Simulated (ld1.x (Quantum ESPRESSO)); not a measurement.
# Logarithmic derivatives: calcium, TM semilocal

Ca (Z = 20), norm-conserving Troullier–Martins (semilocal form), made with ld1.x (Quantum ESPRESSO) 7.5 (PBE, scalar-relativistic). Core [Ne] 3s2, reference 3p6 3d0 4s1.5 4p0 (charge +0.5). Waves: 4s (bound): rc 3.00 bohr; 3p (bound): rc 1.45 bohr; 3d (bound, empty): rc 2.45 bohr. Local part: the d channel. Core correction: none.

The phase is arctan(r·u′/u) with u = r·R(r), unwrapped; energies in Ry, scanned from -4 to 5 Ry. A pole is an energy at which the radial function vanishes at the test radius. The pseudo phase is shifted by a multiple of π to meet the all-electron one at the reference energy, and phase errors are pseudo minus all-electron; the curves can meet again beyond the range given. Levels narrower than the energy grid can be missing from the lists of poles.

For each channel, where are the poles, and over which energies does the pseudopotential scatter like the atom?

```json
{"channel": "s", "radius (bohr)": "3.23", "reference energy (Ry)": "-0.46", "poles, all-electron": "-3.69, 1.07", "poles, pseudo": "0.92, 4.14", "unbroken range about the reference energy with phases within 0.05 rad": "-3.6 to 1.4", "phase error 1 Ry above the reference energy (rad)": "-0.018"}
{"channel": "p", "radius (bohr)": "3.23", "reference energy (Ry)": "-2.30", "poles, all-electron": "-2.27, 1.76", "poles, pseudo": "-2.27, 1.74", "unbroken range about the reference energy with phases within 0.05 rad": "below 3.6", "phase error 1 Ry above the reference energy (rad)": "-0.000"}
{"channel": "d", "radius (bohr)": "3.23", "reference energy (Ry)": "-0.37", "poles, all-electron": "-0.15, 2.88", "poles, pseudo": "-0.14, 3.52", "unbroken range about the reference energy with phases within 0.05 rad": "below 0.5", "phase error 1 Ry above the reference energy (rad)": "+0.079"}
```

Phases in the s channel:

```json
{"E (Ry)": "-4.00", "all-electron": "1.386", "pseudo": "-1.746"}
{"E (Ry)": "-3.52", "all-electron": "-1.742", "pseudo": "-1.760"}
{"E (Ry)": "-3.04", "all-electron": "-1.773", "pseudo": "-1.780"}
{"E (Ry)": "-2.56", "all-electron": "-1.802", "pseudo": "-1.807"}
{"E (Ry)": "-2.08", "all-electron": "-1.843", "pseudo": "-1.848"}
{"E (Ry)": "-1.60", "all-electron": "-1.911", "pseudo": "-1.916"}
{"E (Ry)": "-1.12", "all-electron": "-2.057", "pseudo": "-2.061"}
{"E (Ry)": "-0.64", "all-electron": "-2.555", "pseudo": "-2.557"}
{"E (Ry)": "-0.16", "all-electron": "-4.016", "pseudo": "-4.023"}
{"E (Ry)": "0.32", "all-electron": "-4.509", "pseudo": "-4.524"}
{"E (Ry)": "0.80", "all-electron": "-4.662", "pseudo": "-4.686"}
{"E (Ry)": "1.28", "all-electron": "-4.745", "pseudo": "-4.788"}
{"E (Ry)": "1.76", "all-electron": "-4.812", "pseudo": "-4.909"}
{"E (Ry)": "2.24", "all-electron": "-4.888", "pseudo": "-5.247"}
{"E (Ry)": "2.72", "all-electron": "-5.009", "pseudo": "-7.183"}
{"E (Ry)": "3.20", "all-electron": "-5.328", "pseudo": "-7.671"}
{"E (Ry)": "3.68", "all-electron": "-6.639", "pseudo": "-7.790"}
{"E (Ry)": "4.16", "all-electron": "-7.450", "pseudo": "-7.857"}
{"E (Ry)": "4.64", "all-electron": "-7.648", "pseudo": "-7.912"}
```

The run behind this took 2.3 s (wall time) on one thread (processor not recorded).
